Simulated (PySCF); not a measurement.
PySCF input for BrSi, SMILES [Si]Br (connectivity only; charge and spin as stated), charge +1, multiplicity 1, ωB97X/def2-TZVPD. Geometry optimised at B3LYP-D3(BJ)/def2-TZVP. The multiplicity is an assumed one; other spin states were not compared.

```python
import numpy as np
from pyscf import gto, scf, dft, lo
from pyscf.data import radii
from pyscf.prop.polarizability import rks as pol

mol = gto.M(
    atom='''
    Si    0.00000000    0.00000000   -1.51600183
    Br    0.00000000    0.00000000    0.60640073
    ''',
    basis='def2-TZVPD',
    charge=1,
    spin=0,
    symmetry=True,
    symmetry_subgroup='C2v',
    max_memory=1600,
    verbose=4,
)
mf = dft.RKS(mol, xc='wb97x').density_fit(auxbasis='def2-universal-jkfit')
mf.grids.level = 3
mf.conv_tol = 1e-10
mf.max_cycle = 100
mf.kernel()
mf.analyze()

# [left out here: the lines that compute and print the populations, bond orders and multipoles]
```

It prints:

```
PySCF version 2.14.0

[INPUT] verbose = 4
[INPUT] num. atoms = 2
[INPUT] num. electrons = 48
[INPUT] charge = 1
[INPUT] spin (= nelec alpha-beta = 2S) = 0
[INPUT] symmetry True subgroup C2v
[INPUT] Mole.unit = angstrom
[INPUT] Symbol           X                Y                Z      unit          X                Y                Z       unit  Magmom
[INPUT]  1 Si     0.000000000000   0.000000000000  -1.516001830000 AA    0.000000000000   0.000000000000  -2.864828263039 Bohr   0.0
[INPUT]  2 Br     0.000000000000   0.000000000000   0.606400730000 AA    0.000000000000   0.000000000000   1.145931301436 Bohr   0.0

nuclear repulsion = 122.171372310633
point group symmetry = Coov, use subgroup C2v
symmetry origin: [ 0.00000000e+00  0.00000000e+00 -2.69960852e-09]
symmetry axis x: [1. 0. 0.]
symmetry axis y: [0. 1. 0.]
symmetry axis z: [0. 0. 1.]
num. orbitals of irrep A1 = 44
num. orbitals of irrep A2 = 10
num. orbitals of irrep B1 = 23
num. orbitals of irrep B2 = 23
number of shells = 34
number of NR pGTOs = 181
number of NR cGTOs = 100
basis = def2-TZVPD
ecp = {}


[settings echo left out]
init E= -2862.63671150356
HOMO (A1) = -0.327553065404189  LUMO (B2) = -0.0822211040513983  gap/eV = 6.67582
cycle= 1 E= -2863.30928845791  delta_E= -0.673  |g|= 0.445  |ddm|=  1.3
HOMO (B2) = -0.670558514798114  LUMO (B2) = -0.338826513614246  gap/eV = 9.02689
cycle= 2 E= -2863.34822284698  delta_E= -0.0389  |g|= 0.317  |ddm|= 0.862
HOMO (A1) = -0.665275048048089  LUMO (B1) = -0.279442670647013  gap/eV = 10.49903
cycle= 3 E= -2863.37244364603  delta_E= -0.0242  |g|= 0.0694  |ddm|= 0.318
HOMO (A1) = -0.658122936852966  LUMO (B2) = -0.274031055470365  gap/eV = 10.45167
cycle= 4 E= -2863.37305973643  delta_E= -0.000616  |g|= 0.0209  |ddm|= 0.0684
HOMO (A1) = -0.65343648755821  LUMO (B2) = -0.266958863687379  gap/eV = 10.51659
cycle= 5 E= -2863.37316122323  delta_E= -0.000101  |g|= 0.00275  |ddm|= 0.0328
HOMO (A1) = -0.653686683533504  LUMO (B2) = -0.267083230484404  gap/eV = 10.52002
cycle= 6 E= -2863.3731650653  delta_E= -3.84e-06  |g|= 0.000981  |ddm|= 0.00711
HOMO (A1) = -0.653629720258321  LUMO (B1) = -0.267086036146257  gap/eV = 10.51839
cycle= 7 E= -2863.37316543965  delta_E= -3.74e-07  |g|= 0.000179  |ddm|= 0.00189
HOMO (A1) = -0.653648028793899  LUMO (B2) = -0.267100880857283  gap/eV = 10.51848
cycle= 8 E= -2863.37316548017  delta_E= -4.05e-08  |g|= 5.18e-05  |ddm|= 0.000607
HOMO (A1) = -0.653650120025773  LUMO (B2) = -0.267104839489286  gap/eV = 10.51843
cycle= 9 E= -2863.3731654836  delta_E= -3.42e-09  |g|= 8.16e-06  |ddm|= 0.000199
HOMO (A1) = -0.653650367082065  LUMO (B2) = -0.267105782857754  gap/eV = 10.51841
cycle= 10 E= -2863.37316548364  delta_E= -4.32e-11  |g|= 2.14e-06  |ddm|= 1.53e-05
HOMO (A1) = -0.653649858580076  LUMO (B2) = -0.267105351688946  gap/eV = 10.51841
Extra cycle  E= -2863.37316548364  delta_E= -4.55e-13  |g|= 9.01e-07  |ddm|= 3.18e-06
converged SCF energy = -2863.37316548364
**** SCF Summaries ****
Total Energy =                       -2863.373165483638786
Nuclear Repulsion Energy =             122.171372310632734
One-electron Energy =                -4213.795513391917666
Two-electron Energy =                 1228.250975597646402
Two-electron Coulomb Energy =         1340.191155248516452
DFT Exchange-Correlation Energy =     -111.940179650870050
HOMO-LUMO gap [eV] =                    10.518411790925080
Wave-function symmetry = A1
occupancy for each irrep:     A1   A2   B1   B2
                              13    1    5    5
**** MO energy ****
MO #1 (A1 #1), energy= -482.896156387631 occ= 2
MO #2 (A1 #2), energy= -66.4840886631762 occ= 2
MO #3 (A1 #3), energy= -62.7732030906479 occ= 2
MO #4 (A1 #4), energy= -56.5880572239582 occ= 2
MO #5 (B1 #1), energy= -56.5872209606385 occ= 2
MO #6 (B2 #1), energy= -56.5872209606385 occ= 2
MO #7 (A1 #5), energy= -9.05185136052057 occ= 2
MO #8 (A1 #6), energy= -6.8792187215068 occ= 2
MO #9 (B1 #2), energy= -6.8762015703795 occ= 2
MO #10 (B2 #2), energy= -6.87620157037946 occ= 2
MO #11 (A1 #7), energy= -5.73145825264784 occ= 2
MO #12 (B1 #3), energy= -4.08880049538331 occ= 2
MO #13 (B2 #3), energy= -4.08880049538331 occ= 2
MO #14 (A1 #8), energy= -4.08170177342113 occ= 2
MO #15 (A1 #9), energy= -3.00507442982033 occ= 2
MO #16 (B1 #4), energy= -3.00380508692312 occ= 2
MO #17 (B2 #4), energy= -3.00380508692312 occ= 2
MO #18 (A2 #1), energy= -3.0014160297218 occ= 2
MO #19 (A1 #10), energy= -3.00141207928032 occ= 2
MO #20 (A1 #11), energy= -1.17082008686143 occ= 2
MO #21 (A1 #12), energy= -0.840461603950907 occ= 2
MO #22 (B1 #5), energy= -0.668219032615351 occ= 2
MO #23 (B2 #5), energy= -0.668219032615344 occ= 2
MO #24 (A1 #13), energy= -0.653649858580076 occ= 2
MO #25 (B1 #6), energy= -0.267105351688945 occ= 0
MO #26 (B2 #6), energy= -0.267105351688946 occ= 0
MO #27 (A1 #14), energy= -0.139281680995877 occ= 0
MO #28 (A1 #15), energy= -0.088066956495334 occ= 0
MO #29 (B1 #7), energy= -0.0501684577699795 occ= 0
MO #30 (B2 #7), energy= -0.0501684577699777 occ= 0
MO #31 (A1 #16), energy= -0.0431540986016381 occ= 0
MO #32 (A2 #2), energy= -0.0416805388470038 occ= 0
MO #33 (A1 #17), energy= -0.0416801543647105 occ= 0
MO #34 (A1 #18), energy= -0.0116185175106764 occ= 0
MO #35 (B1 #8), energy= -0.00064411472729109 occ= 0
MO #36 (B2 #8), energy= -0.000644114727295531 occ= 0
MO #37 (A1 #19), energy= 0.0635777559877367 occ= 0
MO #38 (B1 #9), energy= 0.0693866913267076 occ= 0
MO #39 (B2 #9), energy= 0.0693866913266969 occ= 0
MO #40 (A2 #3), energy= 0.0703080851390894 occ= 0
MO #41 (A1 #20), energy= 0.0703084255241785 occ= 0
MO #42 (A1 #21), energy= 0.0916788100920574 occ= 0
MO #43 (B1 #10), energy= 0.132403404660204 occ= 0
MO #44 (B2 #10), energy= 0.132403404660209 occ= 0
MO #45 (A2 #4), energy= 0.17439318391115 occ= 0
MO #46 (A1 #22), energy= 0.174394808209955 occ= 0
MO #47 (A1 #23), energy= 0.19945452880215 occ= 0
MO #48 (B1 #11), energy= 0.218210374825791 occ= 0
MO #49 (B2 #11), energy= 0.218210374825778 occ= 0
MO #50 (A1 #24), energy= 0.231756573223519 occ= 0
MO #51 (B1 #12), energy= 0.326042923662888 occ= 0
MO #52 (B2 #12), energy= 0.326042923662822 occ= 0
MO #53 (A1 #25), energy= 0.331468346778285 occ= 0
MO #54 (A1 #26), energy= 0.355513448626615 occ= 0
MO #55 (A2 #5), energy= 0.355513525269718 occ= 0
MO #56 (B1 #13), energy= 0.411106267639838 occ= 0
MO #57 (B2 #13), energy= 0.411106267639821 occ= 0
MO #58 (A1 #27), energy= 0.423254319677959 occ= 0
MO #59 (A1 #28), energy= 0.491972544147425 occ= 0
MO #60 (B1 #14), energy= 0.835711010549169 occ= 0
MO #61 (B2 #14), energy= 0.835711010549172 occ= 0
MO #62 (A2 #6), energy= 0.837981808029704 occ= 0
MO #63 (A1 #29), energy= 0.837984936739876 occ= 0
MO #64 (B1 #15), energy= 0.860205349874399 occ= 0
MO #65 (B2 #15), energy= 0.860205349874395 occ= 0
MO #66 (A1 #30), energy= 0.87193274924363 occ= 0
MO #67 (A2 #7), energy= 0.874039574469069 occ= 0
MO #68 (A1 #31), energy= 0.874040492930763 occ= 0
MO #69 (A1 #32), energy= 0.937969996267562 occ= 0
MO #70 (B1 #16), energy= 1.00722770040912 occ= 0
MO #71 (B2 #16), energy= 1.00722770040912 occ= 0
MO #72 (A1 #33), energy= 1.07201457822492 occ= 0
MO #73 (B1 #17), energy= 1.12399259375573 occ= 0
MO #74 (B2 #17), energy= 1.12399259375576 occ= 0
MO #75 (A1 #34), energy= 1.36786850181137 occ= 0
MO #76 (A1 #35), energy= 1.37179330324627 occ= 0
MO #77 (A2 #8), energy= 1.37179927901371 occ= 0
MO #78 (B1 #18), energy= 1.39046175558686 occ= 0
MO #79 (B2 #18), energy= 1.39046175558686 occ= 0
MO #80 (B1 #19), energy= 1.40006285990757 occ= 0
MO #81 (B2 #19), energy= 1.40006285990757 occ= 0
MO #82 (A2 #9), energy= 1.48359004740412 occ= 0
MO #83 (A1 #36), energy= 1.48359016481607 occ= 0
MO #84 (B1 #20), energy= 1.58386638943325 occ= 0
MO #85 (B2 #20), energy= 1.58386638943316 occ= 0
MO #86 (A1 #37), energy= 1.63888271229824 occ= 0
MO #87 (A1 #38), energy= 1.69222706846196 occ= 0
MO #88 (B1 #21), energy= 1.83927874709349 occ= 0
MO #89 (B2 #21), energy= 1.83927874709347 occ= 0
MO #90 (A1 #39), energy= 2.06241618990246 occ= 0
MO #91 (A2 #10), energy= 3.99296216269367 occ= 0
MO #92 (A1 #40), energy= 3.99297901389698 occ= 0
MO #93 (B1 #22), energy= 4.00855664159294 occ= 0
MO #94 (B2 #22), energy= 4.00855664159302 occ= 0
MO #95 (A1 #41), energy= 4.08634567141484 occ= 0
MO #96 (B1 #23), energy= 5.83707607968594 occ= 0
MO #97 (B2 #23), energy= 5.83707607968592 occ= 0
MO #98 (A1 #42), energy= 6.09542224243957 occ= 0
MO #99 (A1 #43), energy= 7.40591451070327 occ= 0
MO #100 (A1 #44), energy= 9.66795212638219 occ= 0
 ** Mulliken pop on meta-lowdin orthogonal AOs  **
 ** Mulliken pop  **
pop of  0 Si 1s           1.99999
pop of  0 Si 2s           1.99970
pop of  0 Si 3s           1.85428
pop of  0 Si 4s           0.00811
pop of  0 Si 5s           0.00052
pop of  0 Si 6s           0.00053
pop of  0 Si 2px          1.99983
pop of  0 Si 2py          1.99983
pop of  0 Si 2pz          1.99988
pop of  0 Si 3px          0.22541
pop of  0 Si 3py          0.22541
pop of  0 Si 3pz          0.72880
pop of  0 Si 4px          0.00383
pop of  0 Si 4py          0.00383
pop of  0 Si 4pz          0.01652
pop of  0 Si 5px          0.00018
pop of  0 Si 5py          0.00018
pop of  0 Si 5pz          0.00040
pop of  0 Si 6px          0.00001
pop of  0 Si 6py          0.00001
pop of  0 Si 6pz          0.00004
pop of  0 Si 3dxy         0.00000
pop of  0 Si 3dyz         0.01338
pop of  0 Si 3dz^2        0.01676
pop of  0 Si 3dxz         0.01338
pop of  0 Si 3dx2-y2      0.00000
pop of  0 Si 4dxy         0.00000
pop of  0 Si 4dyz         0.00077
pop of  0 Si 4dz^2        0.00039
pop of  0 Si 4dxz         0.00077
pop of  0 Si 4dx2-y2      0.00000
pop of  0 Si 5dxy         0.00000
pop of  0 Si 5dyz         0.00047
pop of  0 Si 5dz^2        0.00079
pop of  0 Si 5dxz         0.00047
pop of  0 Si 5dx2-y2      0.00000
pop of  0 Si 4f-3         0.00000
pop of  0 Si 4f-2         0.00000
pop of  0 Si 4f-1         0.00122
pop of  0 Si 4f+0         0.00107
pop of  0 Si 4f+1         0.00122
pop of  0 Si 4f+2         0.00000
pop of  0 Si 4f+3         0.00000
pop of  1 Br 1s           1.99997
pop of  1 Br 2s           1.99928
pop of  1 Br 3s           1.99837
pop of  1 Br 4s           1.88660
pop of  1 Br 5s           0.00173
pop of  1 Br 6s           0.00213
pop of  1 Br 7s           0.00074
pop of  1 Br 2px          1.99998
pop of  1 Br 2py          1.99998
pop of  1 Br 2pz          1.99998
pop of  1 Br 3px          1.99976
pop of  1 Br 3py          1.99976
pop of  1 Br 3pz          1.99972
pop of  1 Br 4px          1.74081
pop of  1 Br 4py          1.74081
pop of  1 Br 4pz          1.45536
pop of  1 Br 5px          0.00259
pop of  1 Br 5py          0.00259
pop of  1 Br 5pz          0.00890
pop of  1 Br 6px          0.00073
pop of  1 Br 6py          0.00073
pop of  1 Br 6pz          0.00083
pop of  1 Br 7px          0.00022
pop of  1 Br 7py          0.00022
pop of  1 Br 7pz          0.00086
pop of  1 Br 3dxy         1.99994
pop of  1 Br 3dyz         1.99992
pop of  1 Br 3dz^2        1.99990
pop of  1 Br 3dxz         1.99992
pop of  1 Br 3dx2-y2      1.99994
pop of  1 Br 4dxy         0.00005
pop of  1 Br 4dyz         0.00909
pop of  1 Br 4dz^2        0.01520
pop of  1 Br 4dxz         0.00909
pop of  1 Br 4dx2-y2      0.00005
pop of  1 Br 5dxy         0.00000
pop of  1 Br 5dyz         0.00068
pop of  1 Br 5dz^2        0.00076
pop of  1 Br 5dxz         0.00068
pop of  1 Br 5dx2-y2      0.00000
pop of  1 Br 6dxy         0.00000
pop of  1 Br 6dyz         0.00006
pop of  1 Br 6dz^2        0.00006
pop of  1 Br 6dxz         0.00006
pop of  1 Br 6dx2-y2      0.00000
pop of  1 Br 7dxy         0.00000
pop of  1 Br 7dyz         0.00018
pop of  1 Br 7dz^2        0.00002
pop of  1 Br 7dxz         0.00018
pop of  1 Br 7dx2-y2      0.00000
pop of  1 Br 4f-3         0.00000
pop of  1 Br 4f-2         0.00000
pop of  1 Br 4f-1         0.00088
pop of  1 Br 4f+0         0.00182
pop of  1 Br 4f+1         0.00088
pop of  1 Br 4f+2         0.00000
pop of  1 Br 4f+3         0.00000
 [note: PySCF takes these on meta-Lowdin orbitals]
 ** Mulliken atomic charges  **
charge of    0Si =      0.88202
charge of    1Br =      0.11798

WARN: System has nonzero charge 1; the dipole moment is origin-dependent.
Location of origin: [0. 0. 0.]

Dipole moment(X, Y, Z, Debye):  0.00000,  0.00000, -4.59096
Mulliken charges [0.8159 0.1841] spin [0. 0.]
lowdin charges [0.6059 0.3941] spin [0. 0.]
meta_lowdin charges [0.882 0.118] spin [0. 0.]
IAO charges [0.907 0.093] spin [0. 0.]
bond order Si1-Br2: Mayer 1.636, Wiberg (Lowdin) 3.007
dipole / D [ 0.     0.    -4.591] traceless quadrupole (Buckingham) / D A [[-5.0032  0.      0.    ]
 [ 0.     -5.0032  0.    ]
 [ 0.      0.     10.0064]]
ESP charges [0.7415 0.2585]
Isotropic polarizability 38.9807237438
Polarizability anisotropy 21.6160591977
```

The run converged.

Cost: roughly 4 core-seconds.
